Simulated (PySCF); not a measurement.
These 4 structures share the formula C8H9FO. Method: PySCF, PBE0-D3(BJ)/def2-SVP geometry optimisation, gas phase. Energies are electronic, without zero-point or thermal terms, for one conformer each. No frequencies were run at this level. Point groups hold within 0.08 Å.

Question: Rank from lowest to highest electronic energy at this level (kJ/mol).
A. `[OH:1][CH2:2][C@H:3]([F:4])[c:5]1[cH:6][cH:7][cH:8][cH:9][cH:10]1` with H–O1–C2–C3 54°, O1–C2–C3–F4 -57°, C2–C3–C5–C6 95° (PhCHFCH2OH)
B. `[CH3:1][C:2]1([c:3]2[c:4]([F:5])[c:6]2=[O:7])[CH2:8][CH2:9][CH2:10]1` with C1–C2–C3–C4 -2°, C1–C2–C8–C9 97°, C2–C8–C9–C10 18°, C8–C9–C10–C2 -18°, C1–C2–C10–C9 -97°
C. `[CH:1]#[C:2][C@@H:3]1[CH2:4][C@H:5]([F:6])/[C:7]1=[CH:8]/[O:9][CH3:10]` with C7–C8–O9–C10 161°, C2–C3–C4–C5 -136°, C3–C4–C5–F6 134°, C4–C5–C7–C8 155°, C2–C3–C7–C5 136°
D. `[CH:1]#[C:2]/[C:3](=[CH:4]\[CH2:5][F:6])[O:7][C:8](=[CH2:9])[CH3:10]` with C3–C4–C5–F6 129°, C2–C3–O7–C8 -64°, C3–O7–C8–C9 -16°

Answer: A (0.0), B (271.0), D (355.9), C (376.5).

As drawn, the lowest has an aromatic ring and an O–H bond, which the highest lacks; the highest has a four-membered ring, a C≡C bond and a C=C bond outside aromatic rings, which the lowest lacks.

```tsv
SMILES	E (Eh)	E rel (kJ/mol)	dipole (D)	point group	A, B, C (MHz)
OC[C@H](F)c1ccccc1	-484.44767	0.0	1.58	C1	3153, 773.3, 682.3
CC1(c2c(F)c2=O)CCC1	-484.34446	271.0	4.10	near Cs	2065, 954.2, 730.2
C#C/C(=C\CF)OC(=C)C	-484.31212	355.9	1.89	C1	2126, 731.2, 634.2
C#C[C@@H]1C[C@H](F)/C1=C/OC	-484.30426	376.5	1.61	C1	1507, 1085, 693.9
```

Q: How do the relative energies change in single points at PBE0/pcSseg-1 (no added dispersion term) on the same geometries?

A: 
```
                     SMILES  PBE0-D3(BJ)/def2-SVP (kJ/mol)  PBE0/pcSseg-1 (kJ/mol)  shift
         OC[C@H](F)c1ccccc1                            0.0                     0.0    0.0
        CC1(c2c(F)c2=O)CCC1                          271.0                   272.1   +1.1
        C#C/C(=C\CF)OC(=C)C                          355.9                   340.4  -15.5
C#C[C@@H]1C[C@H](F)/C1=C/OC                          376.5                   364.7  -11.8
```

Each column counts from its own lowest isomer. The order is unchanged; the largest shift is 15.5 kJ/mol.

Wall-clock times with 19 atoms in the input: PBE0/pcSseg-1 NMR shielding (4 runs), 40 to 86 s each; PBE0-D3(BJ)/def2-SVP geometry optimisation (4 runs), 2.1 to 21 min each. They ran on one thread of Arm Neoverse N1 (where recorded). The times give a sense of scale, and aren't a controlled comparison. Some hosts were shared with other jobs, which can slow a run.
